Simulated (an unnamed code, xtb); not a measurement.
One start relaxed at several levels (xtb for GFN2-xTB, else the unnamed code in def2-TZVP; the unnamed code runs restricted): O3Ti2, start arrangement: trapezoid, atoms in the order Ti-Ti-O-O-O.

```xyz
5

Ti     0.7829    -1.6252     1.1932
Ti    -0.9586    -0.5677     0.9690
O      0.6751    -0.1225    -0.1862
O     -1.0665     0.9351    -0.4104
O      0.5673     1.3803    -1.5656
```
Charge 0, spin multiplicity 1.

The start has about Cs symmetry, which a relaxation tends to keep; saddle points are then followed down their imaginary modes, and whether a run stops on one can hang on numerical noise. Bonds are judged by distance (1.2 times the sum of covalent radii, 1.32 for bridging hydrogen, 1.5 where pieces are held stiffly; atoms across a flat four-ring of two O, N, S or halogen bridges, and doubly bridged s-block atoms, are not joined).

| level | first stationary point | lowering from it (kcal/mol) | final structure | point group | O–O bonds (Å) | O–Ti bonds (Å) | Ti–Ti bonds (Å) | lowest mode (cm⁻¹) | rough cost (core-s, shared machine) |
|---|---|---|---|---|---|---|---|---|---|
| GFN2-xTB | minimum | 0.0 | planar, 5 bonds (1 O with 1 neighbour, 2 O with 2 neighbours, 1 Ti with 2 neighbours, 1 Ti with 3 neighbours) | Cs | 1.423 | 1.617 to 1.831 | 2.806 | 65 | - |
| B3LYP (VWN5)-D3(BJ) | first-order saddle, 310i cm⁻¹ | 14.5 | three-dimensional, 5 bonds (1 O with 1 neighbour, 2 O with 2 neighbours, 1 Ti with 2 neighbours, 1 Ti with 3 neighbours) | C1 | 1.316 | 1.722 to 1.917 | 2.367 | 34 | 1000 |

The multiplicity was held at 1; other spin states were not compared, and one may lie lower.
GFN2-xTB: Another start of this set ends 52.9 kcal/mol lower at this level (three-dimensional, 5 bonds (2 O with 1 neighbour, 1 O with 2 neighbours, 2 Ti with 3 neighbours); C2).
B3LYP (VWN5)-D3(BJ): Another start of this set ends 185.3 kcal/mol lower at this level (three-dimensional, 7 bonds (3 O with 2 neighbours, 2 Ti with 4 neighbours); D3h).
